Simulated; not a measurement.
Q: Spin polarisation of the 2p2 shell in neutral carbon. Start: [He] 2s2 2p(up 1, down 1); electrons of 2p are moved from spin down to spin up, other shells keep equal spins. Calculated with a radial shooting solver on a logarithmic mesh with Libxc functionals: non-relativistic Kohn-Sham, SCAN, spin-polarised, spherical densities, point nucleus; meta-GGA in the generalised Kohn-Sham scheme. Estimate the energy gained and the exchange splitting at a moment of 1.5 Bohr magnetons.

A: At moment 1.5 the spin-polarisation energy is -0.977 eV and the 2p exchange splitting 2.568 eV, that is 1.712 eV per Bohr magneton; E = -I m^2/4 would give I = 1.737 eV.

Of two timed runs behind this, the shorter took 0.15 s of wall time and the longer 0.17 s, on one thread (processor not recorded).
